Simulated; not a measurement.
Reactions of AlBH$_{6}$Si (`[BH2][AlH][SiH3]`).

Calculated with an electronic-structure code (gas phase, PBE0-D4/def2-TZVP geometries, no zero-point term in ΔE). CBS: MP2 limit from def2 TZ/QZ plus the TZ coupled-cluster correction, frozen cores. This one scheme is used for every species. For Br, Ga, Se outer-core shells are correlated without core-valence functions, which leaves a few kJ/mol of doubt a bond. Scalar relativity is left out up to krypton. One conformer a species, not always the lowest. Close contacts that the SMILES don't draw, and that count in the energies: H···Al 1.82 Å in `[AlH2][SiH2][O][AlH][SiH3]`.

| reaction | CCSD(T)/CBS(def2) (kcal/mol) |
| --- | --- |
| `[BH2][AlH][SiH3]` + `BO` → `B[O][AlH][BH2]` + SiH₄ | ? |
| `[BH2][AlH][SiH3]` + `[SiH3][GaH][SH]` → `B[S][GaH][SiH3]` + `[AlH2][SiH3]` | -26.0 |
| `[BH2][AlH][SiH3]` + `CN(C)[SiH3]` → `[BH2][AlH][N](C)[SiH3]` + `C[SiH3]` | -39.1 |
| `[BH2][AlH][SiH3]` + `BC(C)=C=C` → `BC(B)=C=C` + `[CH3][AlH][SiH3]` | -22.6 |
| `[BH2][AlH][SiH3]` + `O[SiH2][AlH2]` → `[AlH2][SiH2][O][AlH][SiH3]` + BH₃ | ? |
| `[BH2][AlH][SiH3]` + `O[Si]Br` → `[SiH3]O[Si]Br` + `[BH2][AlH2]` | -21.1 |
| `[BH2][AlH][SiH3]` + `C[CH2][AlH][AlH2]` → `C[CH2][AlH][AlH][SiH3]` + `[BH2][AlH2]` | -0.5 |
| `[BH2][AlH][SiH3]` + `C[SeH]` → `B[Se]C` + `[AlH2][SiH3]` | -30.5 |
| `[BH2][AlH][SiH3]` → `[BH2][AlH2]` + `[SiH2]` | 58.8 |
| `[BH2][AlH][SiH3]` + `CCBS` → `CCBS[SiH3]` + `[BH2][AlH2]` | ? |

Problem. Fill in the missing values. (Best estimate.)

Solution. Computed: `[BH2][AlH][SiH3]` + `BO` → `B[O][AlH][BH2]` + SiH₄: -31.7 kcal/mol; `[BH2][AlH][SiH3]` + `O[SiH2][AlH2]` → `[AlH2][SiH2][O][AlH][SiH3]` + BH₃: -57.1 kcal/mol; `[BH2][AlH][SiH3]` + `CCBS` → `CCBS[SiH3]` + `[BH2][AlH2]`: -9.8 kcal/mol.

Largest T1 diagnostic: 0.015, for `[AlH2][SiH2][O][AlH][SiH3]`.

Wall times of runs on species here (3 to 15 atoms): PBE0-D4/def2-TZVP relaxation (26 runs), 1.3 to 75 s each on 2 to 4 threads, plus one NVIDIA H100 GPU for one of the runs; PBE0-D4/def2-TZVP vibrational analysis (23 runs), 0.9 s to 5 min each on 2 to 4 threads, plus one NVIDIA H100 GPU for one of the runs. They ran on various AMD EPYC, Arm Neoverse and Intel Xeon processors (where recorded). Some hosts and some GPUs were shared with other jobs. The program was a development build.
